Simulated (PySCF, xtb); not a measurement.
Ge(H)(Me)2(OH) (C₂H₈GeO), SMILES [CH3][GeH]([CH3])[OH]. The values are those of a single conformer.

Harmonic wavenumbers (cm⁻¹) from xtb 6.7.1 with GFN2-xTB at its own minimum, in rising order: 103, 116, 154, 181, 187, 216, 535, 567, 583, 588, 616, 746, 794, 799, 800, 822, 1322, 1324, 1459, 1464, 1464, 1468, 1954, 3003, 3007, 3024, 3028, 3043, 3047, 3659.

Question: What does B3LYP-D3(BJ)/def2-SVP (PySCF 2.14.0) give at its own minimum? (Estimate from the structure and the level; the computed values follow.)

Answer: 112, 122, 141, 171, 203, 214, 575, 594, 607, 676, 701, 746, 834, 843, 846, 904, 1253, 1258, 1431, 1432, 1437, 1443, 2136, 3033, 3034, 3126, 3127, 3140, 3140, 3844. Paired by order, the mean absolute difference is 53 cm⁻¹ and the zero-point energies are 57.3 and 58.8 kcal/mol.
